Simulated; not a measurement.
The numbers below are computed, except where a source is named.
All-electron atom: Fr XIX in [Xe] 4f14 5d1 (the NIST ground configuration).

Code: a radial shooting solver on a logarithmic mesh with Libxc functionals. Model: scalar-relativistic Kohn-Sham, exchange-only LDA, spin-polarised, spherical densities, point nucleus; open shells are filled with parallel spins first (spin-orbit coupling, left out, can overturn this in heavy ions).

Energy parts (hartree):
part                   energy
total             -24127.7199
kinetic            27818.7127
electron-nucleus  -59693.6170
Hartree             8139.9591
exchange            -392.7747

Orbitals (lengths in bohr, moments of r in powers of bohr; r(max) is where P^2 peaks):
| orbital | occ. | eigenvalue (hartree) | <1/r> | r(max) | <r^2> |
|---|---|---|---|---|---|
| 1s up | 1 | -3738.399 | 111.5 | 0.008949 | 0.0003054 |
| 1s down | 1 | -3738.398 | 111.5 | 0.008949 | 0.0003054 |
| 2s up | 1 | -695.4584 | 26.24 | 0.05253 | 0.004598 |
| 2s down | 1 | -695.4502 | 26.24 | 0.05253 | 0.004598 |
| 2p up | 3 | -590.0335 | 22.50 | 0.04427 | 0.004006 |
| 2p down | 3 | -590.0264 | 22.50 | 0.04427 | 0.004006 |
| 3s up | 1 | -181.9014 | 9.706 | 0.1483 | 0.02947 |
| 3s down | 1 | -181.8968 | 9.706 | 0.1483 | 0.02947 |
| 3p up | 3 | -152.2006 | 8.641 | 0.1497 | 0.03101 |
| 3p down | 3 | -152.1958 | 8.641 | 0.1497 | 0.03101 |
| 3d up | 5 | -124.2704 | 8.070 | 0.1220 | 0.02571 |
| 3d down | 5 | -124.2638 | 8.070 | 0.1220 | 0.02571 |
| 4s up | 1 | -54.20758 | 4.224 | 0.3311 | 0.1377 |
| 4s down | 1 | -54.19898 | 4.224 | 0.3312 | 0.1377 |
| 4p up | 3 | -44.45473 | 3.762 | 0.3514 | 0.1587 |
| 4p down | 3 | -44.44582 | 3.762 | 0.3514 | 0.1586 |
| 4d up | 5 | -33.92224 | 3.402 | 0.3550 | 0.1740 |
| 4d down | 5 | -33.91164 | 3.402 | 0.3550 | 0.1739 |
| 4f up | 7 | -22.48059 | 3.058 | 0.3116 | 0.1787 |
| 4f down | 7 | -22.46857 | 3.059 | 0.3116 | 0.1784 |
| 5s up | 1 | -20.91582 | 1.942 | 0.6888 | 0.5718 |
| 5s down | 1 | -20.86590 | 1.945 | 0.6882 | 0.5706 |
| 5p up | 3 | -17.75058 | 1.728 | 0.7547 | 0.6901 |
| 5p down | 3 | -17.69318 | 1.731 | 0.7539 | 0.6888 |
| 5d up | 1 | -14.10736 | 1.512 | 0.8362 | 0.8643 |
| 5d down | 0 | -14.04462 | 1.513 | 0.8352 | 0.8633 |
| 6s up | 0 | -10.99171 | 1.079 | 1.284 | 1.803 |
| 6s down | 0 | -10.93795 | 1.077 | 1.285 | 1.808 |
| 6p up | 0 | -9.68337 | 0.9817 | 1.408 | 2.149 |
| 6p down | 0 | -9.63562 | 0.9788 | 1.409 | 2.158 |

The highest occupied level is 5d up at -383.88 eV. Summed over all electrons, <r^2> = 12.15 bohr^2, which gives a Langevin (diamagnetic) susceptibility term of -9.62 x 10^-6 cm^3/mol. Spin moment in Bohr magnetons: 1. For comparison, the ionisation energy in NIST's Atomic Spectra Database is 400 eV (theoretical). In exact Kohn-Sham theory the highest level is minus the ionisation energy, but local and semilocal functionals leave it too shallow, through self-interaction and a potential that decays too fast; potentials with the right tail come closer. The density falls to 0.001 e/bohr^3 at r = 1.83 bohr.

The run behind this took 0.32 s of wall time on one thread (processor not recorded).
